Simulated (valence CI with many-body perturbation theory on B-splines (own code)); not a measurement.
**From CI to CI+MBPT in Fl¹⁰⁰⁺**

Computed by valence CI with perturbative core correlation (CI+MBPT): four valence electrons over a frozen Dirac-Fock core [Ne], a basis of 11 s, 11 p, 9 d, 7 f, 5 g, 2 h, 1 i functions for each j, with the one-electron correlation potential Σ1 (screened to all orders), the two-electron term Σ2, the three-electron term Σ3, Breit, model QED; selected single and double excitations, second order for the rest (own B-spline code, finite nucleus).

The last digits are not significant, and no measured levels were compared; by estimate large intervals hold to a few tenths of a per cent, small ones and those within an open d or f shell to about a per cent. The start configuration was taken from a lighter ion of the sequence.

Each rung adds one term. CI alone is the Dirac-Coulomb CI over the frozen core; QED comes last and gives the full result, which names the levels. Energies are above (3s^2 3p1/2^2) J=0 on the same rung, in Ry.

Levels are named by their leading jj configuration (3d3/2^4 stands for four electrons in 3d with j = 3/2), which in mixed levels can hold well under half, so a name can repeat and another be missing. Letters in brackets count levels of one name in rising energy.

| Level | CI alone | Σ1 | Σ2 | Σ3 | Breit | QED | Full |
| --- | --- | --- | --- | --- | --- | --- | --- |
| (3s^2 3p1/2 3p3/2) J=1 | 245.92 | +0.061 | +0.045 | -0.002 | -2.804 | -0.050 | 243.17 |
| (3s^2 3p1/2 3p3/2) J=2 | 247.01 | +0.061 | +0.041 | -0.004 | -2.957 | -0.051 | 244.10 |
| (3s 3p1/2^2 3p3/2) J=2 | 270.28 | +0.020 | +0.027 | +0.005 | -1.209 | -1.462 | 267.66 |
| (3s 3p1/2^2 3p3/2) J=1 | 273.10 | +0.022 | +0.012 | -0.002 | -1.502 | -1.219 | 270.41 |
| (3s^2 3p1/2 3d3/2) J=2 | 274.66 | +0.028 | +0.021 | -0.016 | -2.927 | -0.599 | 271.17 |
| (3s^2 3p1/2 3d3/2) J=1 | 281.47 | +0.027 | -0.053 | -0.023 | -2.321 | -0.845 | 278.26 |
| (3s 3p1/2^2 3d3/2) J=1 | 299.39 | -0.013 | -0.002 | -0.012 | -0.948 | -2.012 | 296.40 |
| (3s 3p1/2^2 3d3/2) J=2 | 300.60 | -0.013 | -0.004 | -0.016 | -1.088 | -2.011 | 297.47 |
| (3s^2 3p1/2 3d5/2) J=2 | 321.23 | +0.063 | -0.002 | -0.023 | -3.523 | -0.489 | 317.26 |
| (3s^2 3p1/2 3d5/2) J=3 | 321.87 | +0.063 | +0.005 | -0.025 | -3.780 | -0.485 | 317.64 |
| (3s 3p1/2^2 3d5/2) J=3 | 345.72 | +0.022 | -0.020 | -0.020 | -1.930 | -1.927 | 341.84 |
| (3s 3p1/2^2 3d5/2) J=2 | 347.63 | +0.022 | -0.020 | -0.025 | -1.794 | -1.928 | 343.89 |
| (3s^2 3p3/2^2) J=2 | 494.21 | +0.122 | +0.082 | -0.007 | -5.548 | -0.119 | 488.74 |
| (3s^2 3p3/2^2) J=0 | 496.63 | +0.122 | +0.077 | -0.009 | -5.354 | -0.122 | 491.34 |
| (3s 3p1/2 3p3/2^2) J=2 [a] | 514.53 | +0.082 | +0.089 | +0.003 | -3.943 | -1.490 | 509.27 |
| (3s 3p1/2 3p3/2^2) J=3 | 517.40 | +0.082 | +0.070 | 0.000 | -4.245 | -1.505 | 511.81 |
| (3s 3p1/2 3p3/2^2) J=0 | 517.94 | +0.083 | +0.084 | -0.001 | -3.977 | -1.349 | 512.78 |
| (3s 3p1/2 3p3/2^2) J=2 [b] | 520.04 | +0.084 | +0.055 | -0.005 | -4.561 | -1.198 | 514.41 |
| (3s 3p1/2 3p3/2^2) J=1 [a] | 520.32 | +0.083 | +0.056 | -0.004 | -4.343 | -1.266 | 514.85 |

The middle columns are the shifts that each term adds.

Question: How does the ionisation energy move along the ladder, and which term matters most?

Answer: CI alone 20408, + Σ1 20410, + Σ2 20411, + Σ3 20411, + Breit 20351, + QED 20344 eV. The largest step is Breit, -60 eV.

The calculation behind this took 3.3 min of wall time on one thread of Arm Neoverse V2. The host was shared, so the time is rough.
